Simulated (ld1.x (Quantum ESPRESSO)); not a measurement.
## Building the PAW potential for strontium (Sr) (PBE, scalar-relativistic).

ld1.x (Quantum ESPRESSO) 7.5 input, shortened:

```
&input
   title='Sr', zed=38., rel=1, dft='PBE', iswitch=3,
   config='[Kr] 4d0 5s2 5p0'
 /
 &inputp
   pseudotype=3, lpaw=.true., tm=.true., lloc=-1, rcloc=2.40,
   nlcc=.true., new_core_ps=.true., rcore=1.50,
   which_augfun='BESSEL', rmatch_augfun=2.00
 /
6
4S  1  0   2.00   0.00  2.45  2.60  0.0
5S  2  0   2.00   0.00  2.45  2.60  0.0
4P  2  1   6.00   0.00  2.50  2.70  0.0
5P  3  1   0.00   0.00  2.50  2.70  0.0
4D  3  2   0.00   0.00  2.20  2.65  0.0
4D  3  2   0.00   0.30  2.20  2.65  0.0
 &test
   configts(1)='4s2 4p6 4d0 5s2 5p0'
 /
```

All-electron outer shells of the reference configuration (PBE, scalar-relativistic, ld1.x):

| shell | level (eV) | outermost node (bohr) | outermost maximum (bohr) |
| --- | --- | --- | --- |
| 3p | -256.15 | 0.19 | 0.43 |
| 3d | -128.02 | – | 0.38 |
| 4s | -40.90 | 0.59 | 1.19 |
| 4p | -22.82 | 0.61 | 1.33 |
| 5s | -3.53 | 1.65 | 3.72 |
| 5p | -1.28 | 1.96 | 4.83 |
| 4d | -1.28 | 0.65 | 2.12 |

(1) Is the overlap operator S = 1 + Σ q|β⟩⟨β| positive definite (Bessel basis up to 400 Ry)?

Answers

(1) No: its lowest eigenvalue is -0.205, in the p channel, so the generalised eigenproblem breaks down once the basis is large enough.

Its largest configuration-test error is +25 meV (4s2 4p6 4d1 5s0 5p0). Test run stopped at test 7 of 7 (negative rho).

The ghost test of this file was not conclusive. Its overlap operator is not positive definite in a basis up to 400 Ry (lowest eigenvalue s -0.02, p -0.20), so the file is unfit for use: the generalised eigenproblem breaks down once the basis is large enough, and its test numbers describe a broken file.

The calculation behind this took 2.4 s (wall time) on one thread (processor not recorded).
